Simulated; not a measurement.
Reactions of AlH₅O₃Si (`O[SiH](O)[O][AlH2]`).

Calculated with an electronic-structure code (gas phase, PBE0-D4/def2-TZVP geometries, no zero-point term in ΔE). CBS: MP2 limit from def2 TZ/QZ plus the TZ coupled-cluster correction, frozen cores. This one scheme is used for every species. DFT in def2-TZVPP. B3LYP here is the variant with VWN-RPA as its local correlation; programs differ in this. For Br, Ge outer-core shells are correlated without core-valence functions, which leaves a few kJ/mol of doubt a bond. Scalar relativity is left out up to krypton. One conformer a species, not always the lowest.

| reaction | CCSD(T)/CBS(def2) (kJ/mol) |
| --- | --- |
| `O[SiH](O)[O][AlH2]` + `O[SiH2][GeH3]` → `O[SiH2][O][AlH2]` + `O[SiH](O)[GeH3]` | 17 |
| `O[SiH](O)[O][AlH2]` + `F[Si](F)([SiH3])Br` → `O[SiH](Br)[O][AlH2]` + `O[Si](F)(F)[SiH3]` | ? |
| `O[SiH](O)[O][AlH2]` + `CN([SiH2]O)[SiH2]F` → `CN([SiH2]F)[SiH](O)O` + `O[SiH2][O][AlH2]` | 8 |
| `O[SiH](O)[O][AlH2]` + `O[SiH](O)F` → `O[SiH](O)O[SiH](O)F` + `[OH][AlH2]` | 2 |
| `O[SiH](O)[O][AlH2]` + `B[SiH](O)F` → `[BH2][AlH2]` + `O[SiH](O)O[SiH](O)F` | 21 |
| `O[SiH](O)[O][AlH2]` + `C=NCO` → `O[Si](O)(O)[O][AlH2]` + `C=NC` | -192 |
| `O[SiH](O)[O][AlH2]` + `[OH][GeH2][CH2][SiH3]` → `[OH][GeH2][SiH](O)O` + `[AlH2][O]C[SiH3]` | 256 |
| `O[SiH](O)[O][AlH2]` + `S[SiH2]Cl` → `O[SiH](O)S[SiH2]Cl` + `[OH][AlH2]` | ? |
| `O[SiH](O)[O][AlH2]` + `N=CCCl` → `O[SiH](O)CCl` + `N=C[O][AlH2]` | 149 |
| `O[SiH](O)[O][AlH2]` + `O[SiH](O)[GeH3]` → `O[SiH](O)[AlH2]` + `O[SiH](O)[O][GeH3]` | ? |

(1) Fill in the missing values. (Best estimate.)

Largest T1 diagnostic: 0.015, for `N=C[O][AlH2]`.

## Answers

(1) The program gave: `O[SiH](O)[O][AlH2]` + `F[Si](F)([SiH3])Br` → `O[SiH](Br)[O][AlH2]` + `O[Si](F)(F)[SiH3]`: -11.5 kJ/mol; `O[SiH](O)[O][AlH2]` + `S[SiH2]Cl` → `O[SiH](O)S[SiH2]Cl` + `[OH][AlH2]`: +66.7 kJ/mol; `O[SiH](O)[O][AlH2]` + `O[SiH](O)[GeH3]` → `O[SiH](O)[AlH2]` + `O[SiH](O)[O][GeH3]`: +156.4 kJ/mol.

Wall-clock times of runs on species here (5 to 15 atoms): PBE0-D4/def2-TZVPP single point (27 runs), 0.65 to 15 s each on 2 to 4 threads, plus one NVIDIA H100 GPU for 3 of the runs; PBE0-D4/def2-TZVP vibrational analysis (19 runs), 16 s to 6 min each on 2 to 4 threads, plus one NVIDIA H100 GPU for 3 of the runs. They ran on various AMD EPYC, Arm Neoverse and Intel Xeon processors (where recorded). Some hosts and some GPUs were shared, so the times are rough. The program was a development build.
